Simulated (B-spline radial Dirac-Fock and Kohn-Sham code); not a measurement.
# Compton profile of Po⁵⁰⁺

System: Po⁵⁰⁺, 1s2 2s2 2p6 3s2 3p6 3d10 4s2 4p4.

The computed values come from a radial B-spline solver: the impulse approximation on Dirac-Fock densities. pz is in atomic units of momentum; subshell profiles are per electron, for a selection of subshells; open shells are spread over both j values by their weights.

```
  pz  J total  J 1s1/2   J 3p1/2   J 4s1/2   J 4p3/2
   0    1.331  0.00852    0.0380     0.111    0.0747
0.38    1.329  0.00852    0.0380     0.110    0.0746
0.54    1.326  0.00852    0.0380     0.109    0.0746
0.75    1.321  0.00852    0.0380     0.107    0.0746
 1.1    1.309  0.00852    0.0380     0.102    0.0745
 1.5    1.289  0.00852    0.0380    0.0945    0.0741
 2.1    1.251  0.00851    0.0380    0.0809    0.0726
 2.9    1.183  0.00850    0.0378    0.0612    0.0682
   4    1.072  0.00848    0.0372    0.0374    0.0572
 5.6   0.9076  0.00843    0.0354    0.0189    0.0353
 7.9   0.7266  0.00834    0.0302    0.0150    0.0130
  11   0.5634  0.00818    0.0203    0.0110   0.00776
  15   0.3860  0.00789   0.00915   0.00315   0.00577
  22   0.1916  0.00725   0.00198   0.00166  0.000964
  30  0.09708  0.00636   0.00147  0.000780  0.000558
  42  0.04160  0.00497   0.00106  0.000105  0.000354
  59  0.01637  0.00326  0.000392  5.29e-05  9.84e-05
```

J(0) = 1.331. The 4s1/2 subshell gives the largest part, 17 %.

Mean momentum ⟨p⟩ by subshell (a.u.): 1s1/2 94.3, 2s1/2 33.7, 2p1/2 44.0, 2p3/2 37.2, 3s1/2 17.3, 3p1/2 20.5, 3p3/2 18.6, 3d3/2 22.2, 3d5/2 21.5, 4s1/2 10.7, 4p1/2 12.0, 4p3/2 11.3.
